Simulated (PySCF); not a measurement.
`C#C[C@@H]1[SiH2]N[SiH2][C@@H]1F`, C4H8FNSi2

Molfile (atoms numbered from 1):
```
C4H8FNSi2
     RDKit          3D

 16 16  0  0  0  0  0  0  0  0999 V2000
    3.0687    0.6385    0.9471 C   0  0  0  0  0  0  0  0  0  0  0  0
    2.0649    0.3174    0.3787 C   0  0  0  0  0  0  0  0  0  0  0  0
    0.8281   -0.0616   -0.2537 C   0  0  2  0  0  0  0  0  0  0  0  0
   -0.3327    1.4050   -0.6721 Si  0  0  0  0  0  4  0  0  0  0  0  0
   -1.7624    0.4220   -0.8103 N   0  0  0  0  0  0  0  0  0  0  0  0
   -1.7500   -1.1667   -0.1219 Si  0  0  0  0  0  4  0  0  0  0  0  0
    0.0187   -1.0382    0.6072 C   0  0  2  0  0  0  0  0  0  0  0  0
   -0.1132   -0.5203    1.8953 F   0  0  0  0  0  0  0  0  0  0  0  0
    3.9558    0.9171    1.4319 H   0  0  0  0  0  0  0  0  0  0  0  0
    1.0630   -0.5880   -1.1862 H   0  0  0  0  0  0  0  0  0  0  0  0
   -0.0186    2.0027   -1.9706 H   0  0  0  0  0  0  0  0  0  0  0  0
   -0.4146    2.3890    0.4055 H   0  0  0  0  0  0  0  0  0  0  0  0
   -2.6093    0.8087   -1.1881 H   0  0  0  0  0  0  0  0  0  0  0  0
   -2.7318   -1.3315    0.9446 H   0  0  0  0  0  0  0  0  0  0  0  0
   -1.8289   -2.2004   -1.1590 H   0  0  0  0  0  0  0  0  0  0  0  0
    0.5546   -1.9846    0.7403 H   0  0  0  0  0  0  0  0  0  0  0  0
  1  2  3  0
  2  3  1  0
  3  4  1  0
  4  5  1  0
  5  6  1  0
  6  7  1  0
  7  8  1  0
  7  3  1  0
  1  9  1  0
  3 10  1  6
  4 11  1  0
  4 12  1  0
  5 13  1  0
  6 14  1  0
  6 15  1  0
  7 16  1  1
M  END
```

Theory: PySCF 2.14.0, TDDFT BHandHLYP/aug-cc-pVDZ circular dichroism and optical rotation, one conformer, gas phase. Geometry: GFN2-xTB.

The molecule is flexible and this is one conformer; a measurement averages over conformers.

Stereocentres: C3 S, C7 S.

**Question.** What is the specific rotation at 633, 589.3, 546, 436, 405, 365, 355 nm?

**Answer.** [α] in deg dm⁻¹ (g/mL)⁻¹:
```
λ (nm)  origin-invariant length gauge  modified velocity gauge  length gauge (centre of mass)  isotropic polarisability (au)
   633                          +19.0                    +13.3                          +18.3                          102.4
 589.3                          +21.8                    +15.2                          +21.0                          102.8
   546                          +25.2                    +17.5                          +24.2                          103.4
   436                          +37.3                    +25.0                          +35.8                          105.6
   405                          +41.5                    +27.1                          +39.7                          106.6
   365                          +46.1                    +28.1                          +43.7                          108.5
   355                          +46.7                    +27.5                          +44.1                          109.0
```

**Question.** And for the mirror image at 589.3 nm?

**Answer.** -21.8 deg dm⁻¹ (g/mL)⁻¹ (origin-invariant length gauge): the same size and the opposite sign.

**Question.** What is the molar rotation [Φ] = [α]·M/100 of the geometry above at 589.3 nm?

**Answer.** With M = 145.28 g/mol, +31.7 deg cm² dmol⁻¹ (origin-invariant length gauge).

The first excitation lies at 6.24 eV (199 nm) with R = -3.2 × 10⁻⁴⁰ esu² cm² (velocity form).

Timing: the PySCF run behind this (16 atoms in its input) took 3.2 min of wall time on one thread of Arm Neoverse N1, with a peak memory of 1.1 GiB. The host was shared with other jobs, which can slow a run.
